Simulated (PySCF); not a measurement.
First SCF of a structure search on singlet H₂ThS, at a hand-made trigonal planar geometry. PySCF input:

```python
from pyscf import gto, scf, dft
mol = gto.M(atom='''
Th     0.000000     0.000000     0.000000
S     -1.185000    -2.052500     0.000000
H      2.070000     0.000000     0.000000
H     -1.035000     1.792700     0.000000''',
    basis={'Th': 'Stuttgart RSC 1997', 'S': 'def2-SVP', 'H': 'def2-SVP'},
    ecp={'Th': 'Stuttgart RSC 1997'},
    charge=0, spin=0)
mf = dft.RKS(mol, xc='B3LYP')
mf.grids.atom_grid = (50, 194)
mf.grids.prune = None
aux = {'Th': 'AutoAux', 'S': 'def2-universal-JKFIT', 'H': 'def2-universal-JKFIT'}  # AutoAux: made from the orbital basis by basis_set_exchange (get_aux=1)
mf = mf.density_fit(auxbasis=aux)
mf.conv_tol = 1e-08
mf.diis_space = 10
mf.max_cycle = 60
mf.verbose = 4
# dm0: spherical densities of the free atoms in this basis, scaled to the electron count
mf.diis, mf.max_cycle = scf.ADIIS(), 15
mf.kernel(dm0)
mf.diis, mf.max_cycle = True, 60
mf.kernel(mf.make_rdm1())
```

Excerpt of the output (cycles and frontier levels):

```
init E= -806.989767369458
  HOMO = -0.290668558712262  LUMO = -0.145906564990797  gap/eV = 3.93917
cycle= 1 E= -806.906803375785  delta_E= 0.083  |g|= 0.492  |ddm|= 4.94
  HOMO = -0.153015267024446  LUMO = -0.150549159032875  gap/eV = 0.06711
cycle= 2 E= -806.461207870351  delta_E= 0.446  |g|= 1.31  |ddm|= 2.15
  HOMO = -0.191736455920326  LUMO = -0.115744627561459  gap/eV = 2.06784
cycle= 3 E= -806.972786191913  delta_E= -0.512  |g|= 0.278  |ddm|= 1.05
  HOMO = -0.239137410218296  LUMO = -0.11349855558499  gap/eV = 3.41881
cycle= 4 E= -806.981031429899  delta_E= -0.00825  |g|= 0.221  |ddm|= 0.966
  HOMO = -0.230841478234222  LUMO = -0.121186693419762  gap/eV = 2.98386
cycle= 5 E= -806.993478405282  delta_E= -0.0124  |g|= 0.086  |ddm|= 0.339
  HOMO = -0.226755223162811  LUMO = -0.109254750433542  gap/eV = 3.19735
cycle= 6 E= -806.992538670338  delta_E= 0.00094  |g|= 0.103  |ddm|= 0.414
  HOMO = -0.229271728080375  LUMO = -0.115864181248096  gap/eV = 3.08598
cycle= 7 E= -806.995594995081  delta_E= -0.00306  |g|= 0.0191  |ddm|= 0.223
  HOMO = -0.227697428662917  LUMO = -0.116932660412558  gap/eV = 3.01406
cycle= 8 E= -806.995408768048  delta_E= 0.000186  |g|= 0.0323  |ddm|= 0.0579
  HOMO = -0.22860982944514  LUMO = -0.116064713573949  gap/eV = 3.06251
cycle= 9 E= -806.995651062154  delta_E= -0.000242  |g|= 0.00927  |ddm|= 0.0296
  HOMO = -0.229134801363857  LUMO = -0.116117019498193  gap/eV = 3.07537
cycle= 10 E= -806.995658484193  delta_E= -7.42e-06  |g|= 0.00616  |ddm|= 0.02
  HOMO = -0.228800573923141  LUMO = -0.116048117727549  gap/eV = 3.06815
cycle= 11 E= -806.995663449644  delta_E= -4.97e-06  |g|= 0.0017  |ddm|= 0.011
  HOMO = -0.228994552946632  LUMO = -0.116096606152407  gap/eV = 3.07211
cycle= 12 E= -806.995663149439  delta_E= 3e-07  |g|= 0.0022  |ddm|= 0.00555
  HOMO = -0.228901428238921  LUMO = -0.116088407610094  gap/eV = 3.06980
cycle= 13 E= -806.995663837587  delta_E= -6.88e-07  |g|= 0.000333  |ddm|= 0.0025
  HOMO = -0.228876333539807  LUMO = -0.116049161280567  gap/eV = 3.07018
cycle= 14 E= -806.995663798852  delta_E= 3.87e-08  |g|= 0.000529  |ddm|= 0.00152
  HOMO = -0.228881904323544  LUMO = -0.116070898900009  gap/eV = 3.06974
cycle= 15 E= -806.995663853031  delta_E= -5.42e-08  |g|= 0.000142  |ddm|= 0.000737
SCF not converged.
init E= -806.995663853031
  HOMO = -0.228896232392448  LUMO = -0.116080393239731  gap/eV = 3.06988
cycle= 1 E= -806.995663850702  delta_E= 2.33e-09  |g|= 0.000192  |ddm|= 0.000526
  HOMO = -0.228879171661172  LUMO = -0.116065450577436  gap/eV = 3.06982
cycle= 2 E= -806.995663845433  delta_E= 5.27e-09  |g|= 0.000265  |ddm|= 0.00074
  HOMO = -0.228887459797853  LUMO = -0.116076376600159  gap/eV = 3.06975
cycle= 3 E= -806.995663855413  delta_E= -9.98e-09  |g|= 3.65e-05  |ddm|= 0.000468
  HOMO = -0.228890463280456  LUMO = -0.116070427758111  gap/eV = 3.06999
Extra cycle  E= -806.995663853332  delta_E= 2.08e-09  |g|= 8.9e-05  |ddm|= 0.000178
converged SCF energy = -806.995663853332
```

No lower solution of this spin was found from smeared starts or by a stability analysis within the restricted form, which does not test spin polarisation.

Stability towards spin polarisation was not tested. With an element this heavy the missing spin–orbit coupling can shift these numbers.

The search for the lowest solution, 3 starts and the stability check together, took 25 s on 2 threads of a shared Arm Neoverse V1 host, with 115 basis functions; the process peaked at 0.68 GiB. Launch command: `OMP_NUM_THREADS=2 python axn.py task.json out`.
